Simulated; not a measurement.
C$_{2}$H$_{7}$AlClN. The species carries charge 0 and has multiplicity 1. The bonds changed during the relaxation, so this is another structure than the one it started from. All single points use the PBE0-D4/def2-TZVP geometry. It is one conformer, not always the lowest.

```xyz
12

N    -0.086   -1.395   -0.676
C     1.045   -1.070    0.298
Al   -0.494    0.064    0.647
C    -0.518    1.860   -0.165
Cl    0.060    2.862    1.233
H    -0.460   -2.326   -0.559
H     0.159   -1.264   -1.648
H     1.314   -1.945    0.884
H     1.912   -0.702   -0.245
H    -1.625   -0.391    1.658
H     0.182    2.043   -0.981
H    -1.490    2.264   -0.446
```

(1) What is the dipole moment at ωB97M-V/def2-TZVPP? (Estimate.)

(2) And with PBE, r2SCAN, B3LYP? (Best estimate.)

(3) Give the Mulliken charges with ωB97M-V, PBE, B3LYP in def2-TZVPP. (Estimate.)

## Answers

(1) The calculation gave: 4.88 D, with components (0.41, -3.33, -3.54) D in this frame, pointing from negative to positive charge.

(2) The program gave: PBE 4.86 D, r2SCAN 4.98 D, B3LYP 4.88 D.

(3) The program gave:
```tsv
atom	ωB97M-V	PBE	B3LYP
N1	-0.12	-0.14	-0.17
C2	-0.40	-0.33	-0.34
Al3	0.44	0.35	0.44
C4	-0.38	-0.28	-0.29
Cl5	-0.15	-0.17	-0.19
H6	0.13	0.16	0.15
H7	0.13	0.16	0.14
H8	0.11	0.09	0.09
H9	0.11	0.09	0.09
H10	-0.13	-0.15	-0.16
H11	0.13	0.11	0.11
H12	0.14	0.12	0.12
```

B3LYP here is the variant with VWN-RPA as its local correlation; programs differ in this.

Wall times of runs on this molecule (12 atoms): PBE0-D4/def2-TZVPP single point, 3 s; B97M-V/def2-TZVPP single point, 8.5 s; wB97M-V/def2-TZVPP single point, 11 s; PBE0-D4/def2-TZVP relaxation, 33 s; PBE0-D4/def2-TZVP vibrational analysis, 2.5 min. They ran on 4 threads of Arm Neoverse V2. The hosts were shared with other jobs. The program was a development build.
